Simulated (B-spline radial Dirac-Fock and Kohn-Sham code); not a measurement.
## Core and valence levels of Bk⁶⁰⁺

System: Bk⁶⁰⁺, configuration [Kr] 4d1; nuclear rms radius 5.8153 fm (A = 247).

These are calculated numbers from a radial atomic solver; the model is relaxed Dirac-Fock hole states (ΔSCF) with Breit and QED corrections and a finite nucleus. Correlation energy is missing from these numbers. Energies are counted from the vacuum level.

All terms are in eV, carry their sign (relaxation lowers the binding energy) and add up to the binding energy; ⟨r⟩ is the mean radius of the orbital in the initial state.

| subshell | −ε (Koopmans) | relaxation | Breit | self-energy | vacuum polarisation | binding energy | ⟨r⟩ (bohr) |
| --- | --- | --- | --- | --- | --- | --- | --- |
| K | 136079.5 | -68.96 | -582.28 | -424.96 | 115.02 | 135118.3 | 0.013 |
| L1 | 28973.0 | -26.91 | -75.98 | -72.30 | 19.04 | ? | 0.052 |
| L2 | 28090.7 | -32.64 | -123.62 | -8.38 | 2.72 | 27928.7 | 0.042 |
| L3 | 23080.5 | -26.06 | -63.79 | -6.78 | -0.54 | 22983.4 | 0.053 |
| M1 | 9992.0 | -6.37 | -16.95 | -17.53 | 4.63 | 9955.8 | 0.134 |
| M2 | 9600.8 | -7.43 | -27.26 | -2.53 | 0.74 | 9564.3 | 0.125 |
| M3 | 8379.2 | -5.66 | -13.66 | -1.96 | -0.17 | 8357.8 | 0.143 |
| M4 | 7786.1 | -7.72 | -12.20 | 1.00 | -0.20 | 7767.0 | 0.123 |
| M5 | 7545.6 | -7.01 | -8.37 | 0.41 | -0.18 | 7530.4 | 0.129 |
| N1 | 4726.4 | -0.88 | -5.64 | -5.79 | 1.54 | 4715.7 | 0.269 |
| N2 | 4538.5 | -1.03 | -8.81 | -0.82 | 0.25 | 4528.1 | 0.264 |
| N3 | 4129.6 | -0.78 | -4.38 | -0.66 | -0.06 | 4123.7 | 0.291 |
| N4,5 | 3832.7 | -0.86 | -2.89 | 0.19 | -0.06 | 3829.0 | 0.284 |

Task: Which binding energy belongs in the row of L1?

Result: 28816.8 eV, the sum of the terms in that row (to rounding).

For the deepest level, K (1s), the Breit terms make up -0.431 % of the binding energy, QED -0.229 % and orbital relaxation -0.051 %.

Spin-orbit splittings: 2p 4945.4 eV, 3p 1206.5 eV, 3d 236.5 eV, 4p 404.4 eV.

Going to the tabulated ground configuration of the next ion removes an electron from N4,5 (4d), computed at 3829.0 eV. NIST lists 3877 ± 10 eV as the ionisation energy of this species (theoretical), +47.96 eV from the computed value. Where a p, d or f shell is open in either ion the computed value averages over both j values and all terms, while the table refers to the lowest levels; that difference holds spin-orbit splitting (largest in heavy or highly charged ions), term energies where several electrons share open shells, and correlation, and it can reach 10 % or more.
